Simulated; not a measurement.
Reaction (formal hydrolysis of the Si–N bond): `N[SiH2]CCl` + H₂O → `O[SiH2]CCl` + NH₃

Calculated with an electronic-structure code (gas phase, PBE0-D4/def2-TZVP geometries, no zero-point term in ΔE). CBS: MP2 limit from def2 TZ/QZ plus the TZ coupled-cluster correction, frozen cores. This one scheme is used for every species. Functionals use def2-TZVPP. One conformer a species, not always the lowest.

| level | ΔE (kJ/mol) |
| --- | --- |
| LDA (SPW92) | -40.7 |
| revPBE-D4 | -39.9 |
| r2SCAN0-D4 | -44.8 |
| ωB97X-V | -44.7 |
| revPBE | -43.5 |
| PBE0 | -42.5 |
| MP2/def2-SVP | -43.0 |
| CCSD(T)/def2-TZVPP | -44.6 |

What does CCSD(T)/CBS give? (Estimate.)

Computed: -42.2 kJ/mol. The listed levels differ from it by 1.5, 2.3, -2.6, -2.5, -1.3, -0.3, -0.8, -2.4 kJ/mol.

Largest T1 diagnostic among the species: 0.010.

In def2-TZVPP, CCSD(T) changes the Hartree–Fock value by +5.6 kJ/mol (the triples alone add +0.4 kJ/mol) and MP2 changes it by +6.5 kJ/mol. Leaving LDA and LC-ωPBE aside and taking each functional with its dispersion term where it has one, the values, not all of them listed here, spread over 9.2 kJ/mol, from B97M-V to revPBE-D4.

CCSD(T)/CBS has its own doubt, a few kJ/mol and more with outer-core shells, so smaller differences from it don't rank the levels.

Wall-clock times of runs on species here (3 to 10 atoms): revPBE-D4/def2-TZVPP single point (4 runs), 0.2 to 2.8 s each; PBE0-D4/def2-TZVP vibrational analysis (4 runs), 0.8 s to 2.3 min each. They ran on 2 threads of various AMD EPYC, Arm Neoverse and Intel Xeon processors (where recorded). Some hosts were shared with other jobs. The program was a development build.
